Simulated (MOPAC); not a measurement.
MOPAC input (AM1):

```
AM1 FORCE THERMO(298,298) PRECISE LET GEO-OK AUX(PRECISION=9) THREADS=1
CH4Si

C    -1.08603333 1   -0.05173330 1   -0.04252296 1
Si    0.51583443 1    0.02457056 1    0.02019722 1
H    -1.75324998 1    0.81949656 1   -0.09855598 1
H    -1.66984400 1   -0.98257862 1   -0.03547238 1
H     1.35688223 1   -1.15809037 1    0.09362562 1
H     1.24397870 1    1.28200167 1    0.00820884 1
```

Output:

```
 *******************************************************************************
 **                                                                           **
 **                              MOPAC v23.2.5                                **
 **                                                                           **
 *******************************************************************************
 ** MOPAC's Digital Object Identifier: https://doi.org/10.5281/zenodo.6511958 **
 **                                                                           **
 ** Please cite the open-source release paper for use of this MOPAC version:  **
 ** J. E. Moussa and J. J. P. Stewart (2026)                                  **
 ** MOPAC: An open-source semiempirical molecular orbital program             **
 ** J. Open Source Softw., 11(119), 8025, https://doi.org/10.21105/joss.08025 **
 *******************************************************************************

                              AM1 CALCULATION RESULTS

 *******************************************************************************
 *  AM1        - The AM1 Hamiltonian to be used
 *  GEO-OK     - OVERRIDE INTERATOMIC DISTANCE AND OTHER SAFETY CHECKS
 *  LET        - OVERRIDE SOME SAFETY CHECKS
 *  PRECISE    - TIGHTER CRITERIA TO BE USED
 *  FORCE      - FORCE CALCULATION SPECIFIED
 *  AUX        - OUTPUT AUXILIARY INFORMATION
 *  THERMO     - THERMODYNAMIC QUANTITIES TO BE CALCULATED
 *******************************************************************************
AM1 FORCE THERMO(298,298) PRECISE LET GEO-OK AUX(PRECISION=9) THREADS=1
 CH4Si

   ATOM   CHEMICAL          X               Y               Z
  NUMBER   SYMBOL      (ANGSTROMS)     (ANGSTROMS)     (ANGSTROMS)

     1       C         -1.08603333  *  -0.05173330  *  -0.04252296  *
     2      Si          0.51583443  *   0.02457056  *   0.02019722  *
     3       H         -1.75324998  *   0.81949656  *  -0.09855598  *
     4       H         -1.66984400  *  -0.98257862  *  -0.03547238  *
     5       H          1.35688223  *  -1.15809037  *   0.09362562  *
     6       H          1.24397870  *   1.28200167  *   0.00820884  *

          CARTESIAN COORDINATES

    NO.       ATOM           X           Y           Z

     1         C         -1.0860     -0.0517     -0.0425
     2        Si          0.5158      0.0246      0.0202
     3         H         -1.7532      0.8195     -0.0986
     4         H         -1.6698     -0.9826     -0.0355
     5         H          1.3569     -1.1581      0.0936
     6         H          1.2440      1.2820      0.0082

  H: (AM1): M.J.S. DEWAR ET AL, J. AM. CHEM. SOC. 107 3902-3909 (1985)
  C: (AM1): M.J.S. DEWAR ET AL, J. AM. CHEM. SOC. 107 3902-3909 (1985)
 Si: (AM1): M.J.S.DEWAR, C. JIE, ORGANOMETALLICS, 6, 1486-1490 (1987).

           Empirical Formula: C H4 Si  =     6 atoms

      MOLECULAR POINT GROUP   :   C2v

      RHF CALCULATION, NO. OF DOUBLY OCCUPIED LEVELS = 6

          HEAT OF FORMATION =      21.753649 KCALS/MOLE

[...]
 TRAVEL (Ang.)       0.1037         C 1 -- H 4         +21.7% ( 72.1%)     44.4%
 REDUCED MASS        5.8707         Si2 -- H 5          +5.1% ( 35.0%)     21.1%
 EFFECTIVE MASS     16.2573
 FORCE CONSTANT      3.9419

 VIBRATION          8    3A1         ATOM PAIR     ENERGY CONTRIBUTION    RADIAL
 FREQUENCY          1408.52         C 1 -- H 4         +42.9% ( 63.5%)      3.7%
 TRANSITION DIPOLE   0.1660         C 1 -- H 3         +42.9% ( 63.5%)      3.7%
 TRAVEL (Ang.)       0.2662         C 1 -- Si2         +14.0% ( 36.3%)    100.0%
 REDUCED MASS        0.6754         Si2 -- H 5          +0.1% (  3.4%)     19.4%
 EFFECTIVE MASS      2.7514
 FORCE CONSTANT      0.7894

 VIBRATION          9    3B2         ATOM PAIR     ENERGY CONTRIBUTION    RADIAL
 FREQUENCY          2272.54         Si2 -- H 5         +49.9% ( 71.2%)     98.8%
 TRANSITION DIPOLE   0.0571         Si2 -- H 6         +49.9% ( 71.2%)     98.8%
 TRAVEL (Ang.)       0.2400         C 1 -- Si2          +0.2% (  4.9%)      0.0%
 REDUCED MASS        0.5151
 EFFECTIVE MASS      1.4335
 FORCE CONSTANT      1.5672

 VIBRATION         10    4A1         ATOM PAIR     ENERGY CONTRIBUTION    RADIAL
 FREQUENCY          2273.52         Si2 -- H 6         +49.9% ( 70.3%)     97.9%
 TRANSITION DIPOLE   0.2162         Si2 -- H 5         +49.9% ( 70.3%)     97.9%
 TRAVEL (Ang.)       0.2447         C 1 -- Si2          +0.2% (  4.9%)    100.0%
 REDUCED MASS        0.4954
 EFFECTIVE MASS      1.2365
 FORCE CONSTANT      1.5087

 VIBRATION         11    4B2         ATOM PAIR     ENERGY CONTRIBUTION    RADIAL
 FREQUENCY          3152.24         C 1 -- H 3         +49.5% ( 72.3%)     97.5%
 TRANSITION DIPOLE   0.4228         C 1 -- H 4         +49.5% ( 72.3%)     97.5%
 TRAVEL (Ang.)       0.2034         C 1 -- Si2          +0.9% (  9.9%)      0.0%
 REDUCED MASS        0.5169
 EFFECTIVE MASS      1.5214
 FORCE CONSTANT      3.0262

 VIBRATION         12    5A1         ATOM PAIR     ENERGY CONTRIBUTION    RADIAL
 FREQUENCY          3213.93         C 1 -- H 4         +49.7% ( 69.4%)     96.6%
 TRANSITION DIPOLE   0.5204         C 1 -- H 3         +49.7% ( 69.4%)     96.6%
 TRAVEL (Ang.)       0.2082         C 1 -- Si2          +0.6% (  7.9%)    100.0%
 REDUCED MASS        0.4841
 EFFECTIVE MASS      1.2749
 FORCE CONSTANT      2.9463

      SYMMETRY NUMBER FOR POINT-GROUP C2v =  2

          SYSTEM IS A GROUND STATE

 CH4Si

          MOLECULE IS NOT LINEAR

          THERE ARE 12 GENUINE VIBRATIONS IN THIS SYSTEM
          THIS THERMODYNAMICS CALCULATION IS LIMITED TO
          MOLECULES WHICH HAVE NO INTERNAL ROTATIONS

                    CALCULATED THERMODYNAMIC PROPERTIES
                                          *
   TEMP. (K)   PARTITION FUNCTION   H.O.F.    ENTHALPY  HEAT CAPACITY ENTROPY
                                   KCAL/MOL   CAL/MOLE    CAL/K/MOL  CAL/K/MOL

 298.00  VIB.     0.1307D+01                   480.0339     5.3227     2.1423
         ROT.     0.2742D+04                   888.2803     2.9808    18.7125
         INT.     0.3583D+04                  1368.3142     8.3035    20.8547
         TRA.     0.2834D+27                  1480.4672     4.9680    37.2772
         TOT.                       21.754    2848.7813    13.2715    58.1320

   *: NOTE: HEATS OF FORMATION ARE RELATIVE TO THE
            ELEMENTS IN THEIR STANDARD STATE AT 298K
              (=  Standard Enthalpy of Formation).

            Hvib:  Zero-point energy is not included.
                   frequencies of less than zero cm-1 are not included.
            Hrot = (3/2)RT
            Htra = (3/2)RT + pV = (5/2)RT

            Heat capacity is Cp, not Cv

          For more information, see: HTTP://OpenMOPAC.net/Manual/thermochemistry.html

           FORCE CONSTANT IN CARTESIAN COORDINATES (Millidynes/A)

    ATOM   CHEMICAL       X               Y               Z
   NUMBER   SYMBOL  FORCE CONSTANT  FORCE CONSTANT  FORCE CONSTANT

      1       C        9.854186        7.510368        1.709492
      2      Si        8.170208        4.671125        0.717368
      3       H        2.282865        4.006935        0.322351
      4       H        2.282856        4.006944        0.322351
      5       H        1.062611        2.160848        0.129419
      6       H        1.062607        2.160853        0.129419

 **********************
 *                    *
 * JOB ENDED NORMALLY *
 *                    *
 **********************

 == MOPAC DONE ==
```
